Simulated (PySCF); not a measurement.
Order these species by their calculated properties.

All species are isolated and taken at one optimised geometry, non-relativistic unless stated. Electronic properties by PySCF.

The conformers computed, where there is a choice (atom-mapped SMILES and torsion angles):
- `[F:1][C:2]([F:3])([F:4])/[CH:5]=[C:6]1[CH:7]=[C:8]/1[Cl:9]`: F1–C2–C5–C6 121°
- `[O:1]=[S:2](=[O:3])([OH:4])[C:5]1=[CH:6][CH:7]=[CH:8][CH2:9]1`: O1–S2–C5–C6 -144°, H–O4–S2–O1 135°
- `[CH3:1][NH:2][CH:3]1[SiH2:4][CH2:5][SiH2:6]1`: C1–N2–C3–Si4 180°
- `[CH2:1]=[C:2]([F:3])[C:4]([NH2:5])=[O:6]`: C1–C2–C4–N5 180°, H–N5–C4–C2 180°, H–N5–C4–C2 0°
- `[CH3:1][C@H:2]([OH:3])[C:4]([F:5])([F:6])[F:7]`: C1–C2–C4–F5 -65°, H–O3–C2–C1 -177°

Question: Rank by static isotropic polarisability, highest first (PBE0/def2-SVPD at GFN2-xTB geometries).
A. `FC(F)(F)/C=C1C=C/1Cl`
B. `CNC1[SiH2]C[SiH2]1`
C. `N#CC1=COC(=O)C=C1`
D. `O=S(=O)(O)C1=CC=CC1`
E. `C[C@H](O)C(F)(F)F`
F. `C=C(F)C(N)=O`
G. `CC#CC[SiH3]`

Answer: B (97.5 au), D (85.0 au), C (80.6 au), G (76.8 au), A (74.7 au), F (49.8 au), E (45.2 au).

Question: Rank by dipole moment, lowest first (PBE0/def2-SVPD at GFN2-xTB geometries).
A. `C=C(F)C(N)=O`
B. `CC#CC[SiH3]`
C. `O=S(=O)(O)C1=CC=CC1`
D. `C[C@H](O)C(F)(F)F`
E. `N#Cc1ccc(=O)oc1`

Answer: B (0.42 D), E (0.97 D), D (1.65 D), A (2.32 D), C (4.50 D).

Give the two extremes of that set in atomic units.

`CC#CC[SiH3]`: 0.16 au; `O=S(=O)(O)C1=CC=CC1`: 1.77 au.

Question: Rank by lowest singlet excitation, highest first (TDDFT PBE0/def2-SVPD at GFN2-xTB geometries).
A. `C1C=CC=C1S(=O)(=O)O`
B. `C[C@H](O)C(F)(F)F`
C. `C=C(F)C(N)=O`
D. `c1c(occ(C#N)c1)=O`
E. `CC#CC[SiH3]`

Answer: B (7.69 eV), E (6.24 eV), A (4.94 eV), C (4.76 eV), D (4.44 eV).

By how much do the two ends of that ranking differ?

By 3.25 eV, between `C[C@H](O)C(F)(F)F` and `N#Cc1ccc(=O)oc1`.

Question: Rank by electronic spatial extent ⟨r²⟩ about the centre of nuclear charge, lowest first (PBE0/def2-SVPD at GFN2-xTB geometries).
A. `C[C@H](O)C(F)(F)F`
B. `CC#CC[SiH3]`
C. `O=S(=O)(O)C1=CC=CC1`
D. `FC(F)(F)/C=C1C=C/1Cl`
E. `N#Cc1ccc(=O)oc1`
F. `C=C(F)C(N)=O`
G. `[SiH2]1C[SiH2]C1NC`

Answer: F (528 bohr²), A (670 bohr²), B (875 bohr²), G (1027 bohr²), E (1176 bohr²), C (1289 bohr²), D (1520 bohr²).

Give the two extremes of that set in Å².

`C=C(F)C(N)=O`: 148 Å²; `FC(F)(F)/C=C1C=C/1Cl`: 426 Å².

Question: Rank by HOMO–LUMO gap, lowest first (PBE0/def2-SVPD at GFN2-xTB geometries).
A. `C(#CC)C[SiH3]`
B. `C=C(F)C(N)=O`
C. `C1(=CC=CC1)S(O)(=O)=O`
D. `CNC1[SiH2]C[SiH2]1`

Answer: C (5.59 eV), D (6.02 eV), B (6.60 eV), A (7.37 eV).

Question: Rank by lowest triplet excitation (Tamm–Dancoff), lowest first (TDA PBE0/def2-SVPD at GFN2-xTB geometries).
A. `CC#CC[SiH3]`
B. `O=S(=O)(O)C1=CC=CC1`
C. `FC(F)(F)/C=C1C=C/1Cl`
D. `C=C(F)C(N)=O`
E. `FC(F)(F)[C@H](C)O`

Answer: B (2.98 eV), C (3.48 eV), D (3.78 eV), A (5.39 eV), E (7.34 eV).

Give the two extremes of that set in kJ/mol.

`O=S(=O)(O)C1=CC=CC1`: 288 kJ/mol; `C[C@H](O)C(F)(F)F`: 708 kJ/mol.

Cost: 7 timed runs behind this (TDDFT PBE0/def2-SVPD; inputs of 10 to 17 atoms) took 15 to 35 s of wall time each (median 32 s), on one thread of various AMD EPYC, Arm Neoverse and Intel Xeon processors. The hosts were shared, so the times are rough.
